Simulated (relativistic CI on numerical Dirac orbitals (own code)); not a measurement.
# Line list: Electric-dipole lines, Sg LX

Computed by Dirac-Coulomb-Breit CI, KLI orbitals optimised for each configuration, model QED (radiative potential, 1s self-energy scaled to tabulated hydrogen-like ionisation energies), unscaled Slater integrals (own radial code, finite nucleus).

CI space (outside the closed core [Ar] 3d10): 4s2.4p6.4d10.4f, 4s2.4p6.4d9.4f2, 4s2.4p5.4d10.4f2, 4s2.4p6.4d10.5s, 4s2.4p4.4d10.4f3, 4s2.4p6.4d10.5p, 4s.4p6.4d10.4f2, 4s2.4p6.4d9.4f.5s, 4s2.4p6.4d8.4f2.5s, 4s2.4p6.4d10.5d, 4s2.4p6.4d9.5s2, 4s2.4p6.4d9.4f.5p, 4s2.4p6.4d10.5f, 4p6.4d10.4f3, 4s2.4p6.4d9.5s.5p, 4s2.4p6.4d10.5g. Levels of other configurations are missing.

```csv
λ vac (Å),Lower,Upper,A (s⁻¹),gf,Branching (%)
23.203,4s2.4p6.4d10.4f 2F°_5/2 [1],4s2.4p6.4d9.4f2 2F_5/2 [93],1.48e+13,7.15e+00,99.9
23.330,4s2.4p6.4d10.4f 2F°_7/2 [2],4s2.4p6.4d9.4f2 2D_5/2 [108],1.32e+13,6.44e+00,100.0
23.361,4s2.4p6.4d10.4f 2F°_5/2 [1],4s2.4p6.4d9.4f2 2D_3/2 [90],1.18e+13,3.85e+00,100.0
23.426,4s2.4p6.4d10.4f 2F°_7/2 [2],4s2.4p6.4d9.4f2 2F_7/2 [107],1.39e+13,9.16e+00,99.8
23.786,4s2.4p6.4d10.4f 2F°_7/2 [2],4s2.4p6.4d9.4f2 2G_9/2 [104],9.26e+12,7.86e+00,100.0
24.416,4s2.4p6.4d10.4f 2F°_5/2 [1],4s2.4p6.4d9.4f2 2G_7/2 [75],5.16e+12,3.69e+00,99.7
27.620,4s2.4p6.4d9.4f2 2L_17/2 [23],4s2.4p5.4d10.4f2 2K°_15/2 [129],2.97e+12,5.44e+00,73.6
27.670,4s2.4p6.4d9.4f2 2K_13/2 [6],4s2.4p5.4d10.4f2 2I°_11/2 [113],3.06e+12,4.22e+00,75.2
27.674,4s2.4p6.4d9.4f2 4G_7/2 [5],4s2.4p5.4d10.4f2 4G°_7/2 [112],1.27e+12,1.17e+00,31.6
27.680,4s2.4p6.4d9.4f2 4K_17/2 [45],4s2.4p5.4d10.4f2 4I°_15/2 [144],2.95e+12,5.43e+00,73.1
27.689,4s2.4p6.4d9.4f2 4K_15/2 [16],4s2.4p5.4d10.4f2 4I°_13/2 [123],2.99e+12,4.82e+00,73.9
27.757,4s2.4p6.4d9.4f2 4I_11/2 [9],4s2.4p5.4d10.4f2 4H°_9/2 [115],2.23e+12,2.57e+00,54.5
27.763,4s2.4p6.4d9.4f2 4H_13/2 [21],4s2.4p5.4d10.4f2 4G°_11/2 [125],2.75e+12,3.81e+00,67.8
27.855,4s2.4p6.4d9.4f2 2H_9/2 [13],4s2.4p5.4d10.4f2 2G°_7/2 [119],2.77e+12,2.58e+00,67.7
27.959,4s2.4p6.4d9.4f2 4H_9/2 [7],4s2.4p5.4d10.4f2 4G°_7/2 [112],1.65e+12,1.55e+00,40.9
28.799,4s2.4p6.4d10.4f 2F°_5/2 [1],4s2.4p6.4d9.4f2 2G_7/2 [48],2.07e+12,2.06e+00,99.9
28.836,4s2.4p6.4d10.4f 2F°_5/2 [1],4s2.4p6.4d9.4f2 2D_3/2 [47],1.63e+12,8.10e-01,100.0
29.225,4s2.4p6.4d10.4f 2F°_7/2 [2],4s2.4p6.4d9.4f2 4F_7/2 [62],1.48e+12,1.52e+00,98.3
29.462,4s2.4p6.4d10.4f 2F°_5/2 [1],4s2.4p6.4d9.4f2 4G_5/2 [44],1.18e+12,9.20e-01,99.9
29.546,4s2.4p6.4d10.4f 2F°_7/2 [2],4s2.4p6.4d9.4f2 2H_9/2 [61],9.27e+11,1.21e+00,100.0
```

Terms are leading LS components. Brackets give the number of a level in order of energy, since labels repeat. The list gives strong lines, with weight on those to low levels, without lines whose two gauges differ by over a factor of 2.5, among the lowest 200 of 1911 levels, so that lines to higher ones, which can be the strongest, are missing. Levels whose partners in the same complex of configurations lie outside the list can be far off, and so can their lines. Rates are taken at the computed energies, electric ones in the length gauge.

At this charge energies of transitions that change n are usually good to better than 1 %, and those within a shell (Δn = 0) to a few per cent.

LS names give the leading component of a level, which can be under half, so a name can repeat, a term be missing and a line seem to break the LS rules.

Timing: the run behind this needed 1.5 s of wall time on one thread (processor not recorded).
